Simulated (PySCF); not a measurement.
Isomers of C6H10FNSi, mass 143.057 u with the commonest isotopes. Method: PBE0/pcSseg-1 in PySCF (dipole) on a GFN2-xTB geometry, gas phase. One conformer each, none proved a minimum here; rigid rotors.

**Question.** Order these by out-of-plane moment Σ m c² = (Ia + Ib − Ic)/2, smallest first.
A. `[CH3:1][C@@H:2]([F:3])[C@@H:4]1[CH2:5][CH2:6][Si@H:7]1[C:8]#[N:9]` with C1–C2–C4–C5 -60°, C2–C4–C5–C6 -135°, C4–C5–C6–Si7 14°, C5–C6–Si7–C8 -121°, C2–C4–Si7–C6 131°
B. `[NH2:1][CH2:2][C:3]#[C:4][CH2:5][Si@@H:6]1[CH2:7][C@H:8]1[F:9]` with H–N1–C2–C3 60° and -59°, C4–C5–Si6–C7 26°
C. `[H]/[N:7]=[CH:6]\[C@@H:5]1[SiH2:4]/[C:3](=[CH:2]\[CH3:1])[C@H:8]1[F:9]` with Si4–C5–C6–N7 -97°, C2–C3–Si4–C5 -164°, C3–Si4–C5–C6 -129°, Si4–C5–C8–F9 131°, C2–C3–C8–C5 163°
D. `[CH3:1][C@H:2]([SiH3:3])/[C:4]([C:5]#[N:6])=[CH:7]/[CH2:8][F:9]` with C1–C2–C4–C5 49°, C4–C7–C8–F9 150°
E. `[CH2:1]=[N:2][C@@H:3]([CH3:4])[Si@H:5]([F:6])[C:7]#[C:8][CH3:9]` with C1–N2–C3–C4 137°, N2–C3–Si5–F6 -174°
F. `[CH2:1]=[C:2]([F:3])[CH2:4][SiH2:5][CH2:6][CH2:7][C:8]#[N:9]` with C1–C2–C4–Si5 -111°, C2–C4–Si5–C6 172°, C4–Si5–C6–C7 -175°, Si5–C6–C7–C8 180°
G. `[N:1]#[C:2][C@@H:3]1[CH2:4][CH2:5][SiH2:6][C@H:7]1[CH2:8][F:9]` with Si6–C7–C8–F9 51°, C2–C3–C4–C5 -173°, C3–C4–C5–Si6 38°, C4–C5–Si6–C7 -14°, C5–Si6–C7–C8 -135°
H. `[CH:1]#[C:2][C@@H:3]1[CH2:4][CH2:5][C@H:6]1[NH:7][SiH2:8][F:9]` with C5–C6–N7–Si8 -162°, C6–N7–Si8–F9 -179°, C2–C3–C4–C5 -132°, C3–C4–C5–C6 13°, C4–C5–C6–N7 -135°, C2–C3–C6–C5 133°

**Answer.** C (22.58 u·Å²), E (24.72 u·Å²), H (27.26 u·Å²), F (32.01 u·Å²), G (46.51 u·Å²), B (48.01 u·Å²), A (74.70 u·Å²), D (88.75 u·Å²).

**Question.** Order these by rotational constant A, largest first.
A. `[H]/[N:7]=[CH:6]\[C@@H:5]1[SiH2:4]/[C:3](=[CH:2]\[CH3:1])[C@H:8]1[F:9]` with Si4–C5–C6–N7 -97°, C2–C3–Si4–C5 -164°, C3–Si4–C5–C6 -129°, Si4–C5–C8–F9 131°, C2–C3–C8–C5 163°
B. `[NH2:1][CH2:2][C:3]#[C:4][CH2:5][Si@@H:6]1[CH2:7][C@H:8]1[F:9]` with H–N1–C2–C3 60° and -59°, C4–C5–Si6–C7 26°
C. `[CH2:1]=[N:2][C@@H:3]([CH3:4])[Si@H:5]([F:6])[C:7]#[C:8][CH3:9]` with C1–N2–C3–C4 137°, N2–C3–Si5–F6 -174°
D. `[CH:1]#[C:2][C@@H:3]1[CH2:4][CH2:5][C@H:6]1[NH:7][SiH2:8][F:9]` with C5–C6–N7–Si8 -162°, C6–N7–Si8–F9 -179°, C2–C3–C4–C5 -132°, C3–C4–C5–C6 13°, C4–C5–C6–N7 -135°, C2–C3–C6–C5 133°
E. `[CH3:1][C@@H:2]([F:3])[C@@H:4]1[CH2:5][CH2:6][Si@H:7]1[C:8]#[N:9]` with C1–C2–C4–C5 -60°, C2–C4–C5–C6 -135°, C4–C5–C6–Si7 14°, C5–C6–Si7–C8 -121°, C2–C4–Si7–C6 131°
F. `[CH3:1][C@H:2]([SiH3:3])/[C:4]([C:5]#[N:6])=[CH:7]/[CH2:8][F:9]` with C1–C2–C4–C5 49°, C4–C7–C8–F9 150°
G. `[N:1]#[C:2][C@@H:3]1[CH2:4][CH2:5][SiH2:6][C@H:7]1[CH2:8][F:9]` with Si6–C7–C8–F9 51°, C2–C3–C4–C5 -173°, C3–C4–C5–Si6 38°, C4–C5–Si6–C7 -14°, C5–Si6–C7–C8 -135°
H. `[CH2:1]=[C:2]([F:3])[CH2:4][SiH2:5][CH2:6][CH2:7][C:8]#[N:9]` with C1–C2–C4–Si5 -111°, C2–C4–Si5–C6 172°, C4–Si5–C6–C7 -175°, Si5–C6–C7–C8 180°

**Answer.** H (5285 MHz), A (2438 MHz), E (2368 MHz), D (2194 MHz), B (1940 MHz), F (1893 MHz), C (1741 MHz), G (1644 MHz).

**Question.** Order these by radius of gyration √(Σ m r²/M), smallest first.
A. `[N:1]#[C:2][C@@H:3]1[CH2:4][CH2:5][SiH2:6][C@H:7]1[CH2:8][F:9]` with Si6–C7–C8–F9 51°, C2–C3–C4–C5 -173°, C3–C4–C5–Si6 38°, C4–C5–Si6–C7 -14°, C5–Si6–C7–C8 -135°
B. `[NH2:1][CH2:2][C:3]#[C:4][CH2:5][Si@@H:6]1[CH2:7][C@H:8]1[F:9]` with H–N1–C2–C3 60° and -59°, C4–C5–Si6–C7 26°
C. `[CH2:1]=[C:2]([F:3])[CH2:4][SiH2:5][CH2:6][CH2:7][C:8]#[N:9]` with C1–C2–C4–Si5 -111°, C2–C4–Si5–C6 172°, C4–Si5–C6–C7 -175°, Si5–C6–C7–C8 180°
D. `[CH3:1][C@@H:2]([F:3])[C@@H:4]1[CH2:5][CH2:6][Si@H:7]1[C:8]#[N:9]` with C1–C2–C4–C5 -60°, C2–C4–C5–C6 -135°, C4–C5–C6–Si7 14°, C5–C6–Si7–C8 -121°, C2–C4–Si7–C6 131°
E. `[CH2:1]=[N:2][C@@H:3]([CH3:4])[Si@H:5]([F:6])[C:7]#[C:8][CH3:9]` with C1–N2–C3–C4 137°, N2–C3–Si5–F6 -174°

**Answer.** A (2.151 Å), D (2.309 Å), E (2.424 Å), B (2.527 Å), C (2.989 Å).

| SMILES | point group | Ia (u·Å²) | Ib (u·Å²) | Ic (u·Å²) | κ | μa (D) | μb (D) | μc (D) |
| --- | --- | --- | --- | --- | --- | --- | --- | --- |
| C=N[C@@H](C)[Si@H](F)C#CC | C1 | 290.25 | 575.03 | 815.83 | -0.54 | 2.37 | 2.07 | 0.90 |
| C[C@@H](F)[C@@H]1CC[Si@H]1C#N | C1 | 213.46 | 624.08 | 688.13 | -0.91 | 3.12 | 1.46 | 0.59 |
| NCC#CC[Si@@H]1C[C@H]1F | C1 | 260.55 | 701.30 | 865.84 | -0.80 | 0.49 | 2.02 | 0.83 |
| C=C(F)C[SiH2]CCC#N | C1 | 95.63 | 1214.29 | 1245.89 | -1.00 | 2.59 | 0.22 | 0.87 |
| C[C@H]([SiH3])/C(C#N)=C/CF | C1 | 267.02 | 668.44 | 757.97 | -0.85 | 1.18 | 1.91 | 2.31 |
| N#C[C@@H]1CC[SiH2][C@H]1CF | C1 | 307.42 | 400.90 | 615.29 | 0.07 | 3.41 | 1.12 | 0.48 |
| [H]/N=C\[C@@H]1[SiH2]/C(=C\C)[C@H]1F | C1 | 207.26 | 589.40 | 751.51 | -0.79 | 3.50 | 1.41 | 0.37 |
| C#C[C@@H]1CC[C@H]1N[SiH2]F | C1 | 230.31 | 654.33 | 830.12 | -0.79 | 1.85 | 0.53 | 0.17 |

Timing: 8 timed runs behind this (PBE0/pcSseg-1 NMR shielding; inputs of 19 atoms) took 19 to 88 s of wall time each (median 72 s), on one thread of various AMD EPYC and Arm Neoverse processors. The hosts were shared with other jobs.
